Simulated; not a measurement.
Program: an electronic-structure code.

input.yaml

```yaml
crystal:
  lattice:
    - [7.1, 0.0, 0.0]
    - [-3.55, 6.14878, 0.0]
    - [0.0, 0.0, 16.15]
  atoms:
    - { symbol: Mo, position: [-0.00697979, 0.0119055, 0.14944108] }
    - { symbol: Te, position: [0.32605641, 0.18182806, 0.2609228] }
    - { symbol: Te, position: [0.32403205, 0.17470843, 0.0362793] }
    - { symbol: Mo, position: [-0.00536239, 0.51447619, 0.1507439] }
    - { symbol: Te, position: [0.32175081, 0.68269222, 0.26157379] }
    - { symbol: Te, position: [0.32532807, 0.67839163, 0.0375931] }
    - { symbol: Mo, position: [0.48948926, 0.01060606, 0.15011436] }
    - { symbol: Te, position: [0.82537097, 0.17824076, 0.26119233] }
    - { symbol: Te, position: [0.82529279, 0.1797056, 0.03883808] }
    - { symbol: Mo, position: [0.49304978, 0.50826206, 0.14585398], spin: 0.22 }
    - { symbol: Te, position: [0.82012363, 0.67740787, 0.26039488] }
    - { symbol: Te, position: [0.82888638, 0.67901255, 0.03694351] }
    - { symbol: O, position: [0.20558916, 0.76238424, 0.37229668] }
    - { symbol: H, position: [0.31426629, 0.78684333, 0.41428251] }
magnetization:
  spin_polarized: true
basis:
  ecutwfc: 90.0
kpoints:
  mp_grid: { grid: [2, 2, 1] }
hamiltonian:
  xc: pbe
  dispersion: d3bj
scf:
  occupations: { method: gaussian, width: 0.02 }
  lower_state_search: "off"
  max_iter: 91
neb:
  images: 4
  f_tol: 0.05
  max_iterations: 8
  order_check: false
  climbing: false
  final_atoms:
    - { symbol: Mo, position: [-0.00695021, 0.00826209, 0.14585398] }
    - { symbol: Te, position: [0.32012364, 0.1774079, 0.26039488] }
    - { symbol: Te, position: [0.32888639, 0.17901258, 0.03694351] }
    - { symbol: Mo, position: [-0.01051073, 0.51060609, 0.15011436] }
    - { symbol: Te, position: [0.32537098, 0.67824079, 0.26119233] }
    - { symbol: Te, position: [0.3252928, 0.67970563, 0.03883808] }
    - { symbol: Mo, position: [0.49463762, 0.01447622, 0.1507439] }
    - { symbol: Te, position: [0.82175082, 0.18269225, 0.26157379] }
    - { symbol: Te, position: [0.82532808, 0.17839166, 0.0375931] }
    - { symbol: Mo, position: [0.49302022, 0.51190553, 0.14944108] }
    - { symbol: Te, position: [0.82605642, 0.68182809, 0.2609228] }
    - { symbol: Te, position: [0.82403206, 0.67470846, 0.0362793] }
    - { symbol: O, position: [0.70558917, 1.26238427, 0.37229668] }
    - { symbol: H, position: [0.8142663, 1.28684336, 0.41428251] }
```

Run as:

```bash
$ dft run input.yaml --threads 4 --pin off --max-ram 10240MiB --backend cpu --events-out ev --progress --plain --runs-dir out
```

Q: What does the program answer?

A: No converged result was reached.

```
[...]
Error: did not converge after 91 iterations: magnetization_residual = 7.45e-7 (threshold 1.00e-7), under the density mixer `msr1`, which `scf.mixing.algorithm: auto` chose by the deck's other keys (type `scf.mixing.algorithm: msr1` to keep it); raise `scf.max_iter`, which need not help a stalled SCF, or adjust the mixing (`scf.mixing`) or, under a smearing, its width (`scf.occupations.width`, in either direction: another width is another result); this run sums exchange and correlation on more …
```

Run time: the PBE-D3(BJ) path search behind this (14 atoms in its input) lasted 71 s of wall time on 4 threads of Intel Xeon Platinum 8488C (Sapphire Rapids), with a peak memory of 0.71 GiB. The host was shared, and the program was a development build.
